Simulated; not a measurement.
Results of a calculation; reference values are marked as such.
Ru2+, configuration [Kr] 4d6.

Code: a radial shooting solver on a logarithmic mesh with Libxc functionals. Model: scalar-relativistic Kohn-Sham, LDA (Slater exchange, Perdew-Wang correlation), spin-polarised, spherical densities, finite nucleus; open shells are filled with parallel spins first (spin-orbit coupling, left out, can overturn this in heavy ions); Fermi nuclear charge, rms radius 4.4809 fm.

Energy parts (hartree):
part                        energy
total                  -4525.34275
kinetic                 4678.21099
electron-nucleus      -10890.25276
Hartree                 1815.07328
exchange-correlation    -128.37426

Orbitals (lengths in bohr, moments of r in powers of bohr):
orbital  occ.  eigenvalue (hartree)      <r^4>   <1/r>
1s up       1             -805.8321  5.930e-06   45.82
1s down     1             -805.8319  5.930e-06   45.82
2s up       1             -116.5364   0.001080   10.36
2s down     1             -116.5153   0.001080   10.36
2p up       3             -104.5248  0.0007724   10.05
2p down     3             -104.5083  0.0007721   10.05
3s up       1             -21.11698    0.05361   3.589
3s down     1             -21.10200    0.05350   3.589
3p up       3             -17.17072    0.05825   3.419
3p down     3             -17.15441    0.05808   3.420
3d up       5             -10.80063    0.05995   3.193
3d down     5             -10.77882    0.05962   3.194
4s up       1              -3.58634      2.068   1.351
4s down     1              -3.49166      2.052   1.356
4p up       3              -2.48431      3.267   1.206
4p down     3              -2.38538      3.268   1.211
4d up       5              -0.93389      13.92  0.8775
4d down     1              -0.83704      15.80  0.8674
5s up       0              -0.73248      95.56  0.4820
5s down     0              -0.67975      110.7  0.4631
5p up       0              -0.51332      198.4  0.4015
5p down     0              -0.47719      237.8  0.3809

The highest occupied level is 4d down at -22.777 eV. For comparison, the ionisation energy in NIST's Atomic Spectra Database is 28.470 eV (semi-empirical). In exact Kohn-Sham theory the highest level is minus the ionisation energy, but local and semilocal functionals leave it too shallow, through self-interaction and a potential that decays too fast; potentials with the right tail come closer. The density falls to 0.001 e/bohr^3 at r = 3.47 bohr. The electron density at the nucleus is 1.12e+05 e/bohr^3 (large components only). Spin moment in Bohr magnetons: 4. The spin density at the nucleus is -2.770 e/bohr^3 (1s -0.101, 2s -0.868, 3s 0.046, 4s -1.847). Summed over all electrons, <r^2> = 30.99 bohr^2, which gives a Langevin (diamagnetic) susceptibility term of -24.5 x 10^-6 cm^3/mol.

Timing: the run behind this took 0.26 s on one thread (processor not recorded).
